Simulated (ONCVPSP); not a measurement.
Cr (Z = 24) ONCV: all-electron and pseudo phase curves

chromium, optimised norm-conserving Vanderbilt (ONCV), made with ONCVPSP 4.0.1 (PBEsol, scalar-relativistic). Core [Ne], reference 3s2 3p6 3d5 4s1. Waves: 3s+4s: rc 1.40 bohr, ncon 5, nbas 10, qcut 9.2 1/bohr, 2 projectors; 3p: rc 1.15 bohr, ncon 4, nbas 9, qcut 11 1/bohr, 2 projectors, debl 2 Ha; 3d: rc 1.15 bohr, ncon 4, nbas 8, qcut 13.4 1/bohr, local. Local part: the d channel. Core correction: Teter function fitted to the true core (icmod 2), fcfact 0.3.

The phase is arctan(r·R′/R) of the radial function R(r), unwrapped; energies in Ha, scanned from -4 to 5 Ha. A pole is an energy at which the radial function vanishes at the test radius. The pseudo phase is shifted by a multiple of π to meet the all-electron one at the reference energy, and phase errors are pseudo minus all-electron; the curves can meet again beyond the range given. Levels narrower than the energy grid can be missing from the lists of poles.

| channel | radius (bohr) | reference energy (Ha) | poles, all-electron | poles, pseudo | unbroken range about the reference energy with phases within 0.05 rad | phase error 1 Ha above the reference energy (rad) |
| --- | --- | --- | --- | --- | --- | --- |
| s | 1.42 | -0.15 | -2.01 | -2.01 | the whole range | +0.000 |
| p | 1.17 | -1.67 | 0.54 | 0.54 | below 4.6 | -0.000 |
| d | 1.17 | -0.11 | 1.98 | 2.10 | below 3.6 | +0.005 |

Phases in the s channel:

```json
{"E (Ha)": "-3.98", "all-electron": "0.713", "pseudo": "0.714"}
{"E (Ha)": "-3.50", "all-electron": "-0.030", "pseudo": "-0.029"}
{"E (Ha)": "-3.02", "all-electron": "-1.006", "pseudo": "-1.006"}
{"E (Ha)": "-2.54", "all-electron": "-1.392", "pseudo": "-1.392"}
{"E (Ha)": "-2.06", "all-electron": "-1.558", "pseudo": "-1.558"}
{"E (Ha)": "-1.58", "all-electron": "-1.657", "pseudo": "-1.657"}
{"E (Ha)": "-1.10", "all-electron": "-1.732", "pseudo": "-1.732"}
{"E (Ha)": "-0.62", "all-electron": "-1.801", "pseudo": "-1.801"}
{"E (Ha)": "-0.14", "all-electron": "-1.875", "pseudo": "-1.875"}
{"E (Ha)": "0.34", "all-electron": "-1.964", "pseudo": "-1.964"}
{"E (Ha)": "0.82", "all-electron": "-2.085", "pseudo": "-2.085"}
{"E (Ha)": "1.30", "all-electron": "-2.269", "pseudo": "-2.269"}
{"E (Ha)": "1.78", "all-electron": "-2.575", "pseudo": "-2.574"}
{"E (Ha)": "2.26", "all-electron": "-3.062", "pseudo": "-3.059"}
{"E (Ha)": "2.74", "all-electron": "-3.601", "pseudo": "-3.596"}
{"E (Ha)": "3.22", "all-electron": "-3.976", "pseudo": "-3.971"}
{"E (Ha)": "3.70", "all-electron": "-4.197", "pseudo": "-4.193"}
{"E (Ha)": "4.18", "all-electron": "-4.332", "pseudo": "-4.328"}
{"E (Ha)": "4.66", "all-electron": "-4.421", "pseudo": "-4.418"}
```

Time and hardware: the ONCVPSP run behind this took 4.1 s (wall time) on one thread (processor not recorded).
